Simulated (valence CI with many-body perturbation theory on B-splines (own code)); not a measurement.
Results of a calculation; reference values are marked as such.
## Hs XCVI: what each term of the Hamiltonian does

Level of theory: configuration interaction combined with many-body perturbation theory (CI+MBPT): three valence electrons over a frozen Dirac-Fock core [Ne], radial functions for each j: 11 s, 11 p, 9 d, 7 f, 5 g, 2 h, 1 i, with the one-electron correlation potential Σ1, the two-electron term Σ2, the three-electron term Σ3, Breit, model QED; selected CI, second order for the rest (own B-spline code, finite nucleus).

No measured spectrum was set against this ion. As an estimate, large intervals hold to a few tenths of a per cent, small ones and those within an open d or f shell to about a per cent.

Each rung adds one term. CI alone is the Dirac-Coulomb CI over the frozen core; QED comes last and gives the full result, which names the levels. Energies are above (3s^2 3p1/2) J=1/2 on the same rung, in eV.

Levels are named by their leading jj configuration (3d3/2^4 stands for four electrons in 3d with j = 3/2), which in mixed levels can hold well under half, so a name can repeat and another be missing. Letters in brackets count levels of one name in rising energy.

```tsv
Level	CI alone	+ Σ1	+ Σ2	+ Σ3	+ Breit	Full
(3s 3p1/2^2) J=1/2	315.1	314.6	314.4	314.5	333.7	316.7
(3s^2 3p3/2) J=3/2	2490.0	2490.7	2491.0	2491.0	2463.9	2463.6
(3s 3p1/2 3p3/2) J=3/2 [a]	2750.2	2750.4	2750.9	2751.0	2741.9	2725.0
(3s 3p1/2 3p3/2) J=5/2	2784.4	2784.6	2784.8	2784.9	2773.1	2755.9
(3s 3p1/2 3p3/2) J=3/2 [b]	2806.6	2806.8	2807.0	2807.0	2790.7	2777.8
(3s 3p1/2 3p3/2) J=1/2	2831.4	2831.6	2831.3	2831.3	2822.6	2805.4
(3s^2 3d3/2) J=3/2	2889.1	2889.4	2888.7	2888.6	2867.5	2857.1
(3s 3p1/2 3d3/2) J=3/2 [a]	3093.4	3093.2	3093.5	3093.5	3085.6	3062.3
(3s 3p1/2 3d3/2) J=5/2	3130.9	3130.7	3130.7	3130.7	3118.5	3095.8
(3p1/2^2 3p3/2) J=3/2	3128.9	3128.7	3128.5	3128.5	3130.5	3101.0
(3s 3p1/2 3d3/2) J=1/2	3177.4	3177.1	3176.6	3176.5	3168.2	3145.4
(3s 3p1/2 3d3/2) J=3/2 [b]	3202.3	3202.0	3201.3	3201.2	3197.7	3171.0
(3s^2 3d5/2) J=5/2	3335.0	3335.7	3335.5	3335.4	3299.0	3294.1
(3p1/2^2 3d3/2) J=3/2	3472.7	3472.0	3471.6	3471.5	3481.7	3442.1
(3s 3p1/2 3d5/2) J=5/2 [a]	3600.7	3600.9	3600.9	3600.8	3583.1	3561.4
(3s 3p1/2 3d5/2) J=7/2	3631.1	3631.3	3631.1	3631.1	3609.5	3587.7
(3s 3p1/2 3d5/2) J=5/2 [b]	3646.5	3646.7	3646.5	3646.4	3626.9	3605.2
(3s 3p1/2 3d5/2) J=3/2	3648.4	3648.6	3648.2	3648.1	3631.0	3609.2
(3p1/2^2 3d5/2) J=5/2	3975.3	3975.0	3974.4	3974.3	3974.8	3936.2
```

Task: How does the ionisation energy move along the ladder, and which term matters most?

Result: CI alone 17759, + Σ1 17761, + Σ2 17761, + Σ3 17761, + Breit 17716, + QED 17711 eV. The largest step is Breit, -45 eV. NIST lists 17700 ± 400 eV (theoretical).

Timing: the calculation behind this took 98 s of wall time on one thread of Arm Neoverse V2. The host was shared, so the time is rough.
